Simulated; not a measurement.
Values are calculated unless marked as measured or tabulated.
Ionisation of Db, [Rn] 5f14 6d3 7s2, to Db+, [Rn] 5f14 6d2 7s2, under several functionals. Scalar-relativistic Kohn-Sham, spin-polarised, spherical densities, finite nucleus; open shells are filled with parallel spins first (spin-orbit coupling, left out, can overturn this in heavy ions); a radial shooting solver on a logarithmic mesh with Libxc functionals.

functional                               E(Db) (hartree)  Exc (hartree)  IE (eV)  -e(HOMO) (eV)  <r> HOMO (bohr)  IE error (eV)
HCTH/407                                     -39466.7826      -622.5879    7.475          3.736            2.471         +0.675
OLYP                                         -39460.1721      -615.6994    7.057          3.313            2.486         +0.257
LDA (Slater exchange, VWN5 correlation)      -39429.6503      -584.9819    7.356          3.602            2.505         +0.556
exchange-only LDA                            -39418.1598      -573.3876    6.405          2.783            2.559         -0.395
PBE                                          -39448.2666      -603.3576    7.173          3.458            2.519         +0.373

NIST Atomic Spectra Database: 6.8 eV (theoretical). Closest: OLYP. The Delta-SCF values span 1.07 eV, the total energies 48.62 hartree. The highest occupied level is 6d. Open shells are spherical and high-spin; term and fine-structure splittings are not resolved. Spin-orbit splitting is averaged out at the scalar-relativistic level.

Cost: 10 timed runs behind this took 0.38 to 0.48 s of wall time each (median 0.43 s), on one thread (processor not recorded).
